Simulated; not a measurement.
Results of a calculation; reference values are marked as such.
Charge is removed step by step from the 6p level of Md+, starting from [Rn] 5f13 7s1. Level of theory: scalar-relativistic Kohn-Sham, r2SCAN, spin-unpolarised, spherical densities, finite nucleus; meta-GGA in the generalised Kohn-Sham scheme; Fermi nuclear charge, rms radius 5.89 fm (estimated from 0.836 A^(1/3) + 0.57 fm) (a radial shooting solver on a logarithmic mesh with Libxc functionals).

removed (e)  E - E(0) (eV)  eigenvalue (eV)  E minus straight line (eV)
0                    0.000          -33.113                       0.000
0.25                 8.620          -35.982                      -1.103
0.5                 17.966          -38.917                      -1.480
0.75                28.052          -41.909                      -1.117
1                   38.892          -44.954                       0.000

Removing the whole electron costs 38.892 eV by Delta-SCF, against 33.113 eV from minus the eigenvalue at the starting occupation. Slater's transition state (half an electron removed) gives 38.917 eV. Integrating minus the eigenvalue over the occupation (Janak's theorem) gives 38.955 eV. In this scalar-relativistic scheme the density is built from large components alone, so the theorem holds only approximately. The mean slope of the eigenvalue, de/dn, is 11.8 eV per electron.

Run times: 5 timed runs behind this took 0.16 to 0.18 s of wall time each (median 0.18 s), on one thread (processor not recorded).
